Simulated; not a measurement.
`FB[CH2][GeH3]` + `[SiH3]S` → `[SiH3][S][GeH3]` + `CBF` at 600 K and 1 bar (ligand exchange at a Ge–C bond).

Calculated with an electronic-structure code (gas phase, PBE0-D4/def2-TZVP geometries, no zero-point term in ΔE). CCSD(T)/CBS is the MP2 limit (def2-TZVPP, def2-QZVPP) plus CCSD(T) − MP2 in def2-TZVPP, frozen cores. This one scheme is used for every species. For Ge outer-core shells are correlated without core-valence functions, which leaves a few kJ/mol of doubt a bond. Scalar relativity is left out up to krypton. Each species was taken in one conformer, which may not be the lowest.

```
          species  CCSD(T)/CBS energy (Eh)  H − E (kJ/mol)  S (J/(mol·K))
  `FB[CH2][GeH3]`              -2242.41476           230.0          423.8
        `[SiH3]S`               -689.27336           126.3          326.2
`[SiH3][S][GeH3]`              -2766.60510           189.6          437.2
            `CBF`               -165.10297           171.6          328.0
```

H − E and S are ideal-gas, rigid-rotor, harmonic terms from PBE0-D4/def2-TZVP, for one conformer and one mirror image of each species. 1 Eh = 2625.50 kJ/mol, R = 8.31446 J/(mol·K).

**Question.** By hand: ΔE, ΔH, ΔS and ΔG.

**Answer.** ΔE = (-2766.60510) + (-165.10297) − (-2242.41476) − (-689.27336) = -0.01995 Eh = -52.4 kJ/mol. Δ(H − E) = 189.6 + 171.6 − 230.0 − 126.3 = 4.9, so ΔH = -47.5 kJ/mol. ΔS = 437.2 + 328.0 − 423.8 − 326.2 = 15.2 J/(mol·K). ΔG = -47.5 − 600 × (15.2)/1000 = -56.6 kJ/mol.

**Question.** By hand: the equilibrium constant, and the temperature at which ΔG would vanish if ΔH and ΔS stayed fixed.

**Answer.** log₁₀ K = −ΔG/(RT ln 10) = 4.9. ΔH and −TΔS have one sign here, so there is no such temperature.

ΔH outweighs TΔS. A doubt of 5 kJ/mol in ΔE shifts log₁₀ K by 0.4 here. Other conformers and mirror images would add mixing entropy, several J/(mol·K) or more a flexible species. Modes under 60 cm⁻¹, often nearly free rotors, make the harmonic entropy too high. These are equilibria of isolated gas molecules and say nothing of rates. Largest T1 diagnostic: 0.012 (customary marks: 0.02 for closed shells, 0.045 for open ones).

Wall times of runs on species here (6 to 10 atoms): PBE0-D4/def2-TZVPP single point (4 runs), 1.7 to 4 s each on 2 to 4 threads; CCSD(T)/def2-QZVPP single point, 14 s on one NVIDIA H100 GPU, with 2 threads; PBE0-D4/def2-TZVP relaxation (4 runs), 7.5 to 51 s each on 2 to 4 threads; MP2/def2-QZVPP single point (3 runs), 5.5 to 25 s each on 2 to 4 threads; CCSD(T)/def2-TZVPP single point (4 runs), 8 s to 1.8 min each on 2 to 4 threads; PBE0-D4/def2-TZVP vibrational analysis (4 runs), 28 s to 2.4 min each on 2 to 4 threads. They ran on AMD EPYC 7R13 or virtual AMD Turin (where recorded). Some hosts and some GPUs were shared with other jobs. The program was a development build.
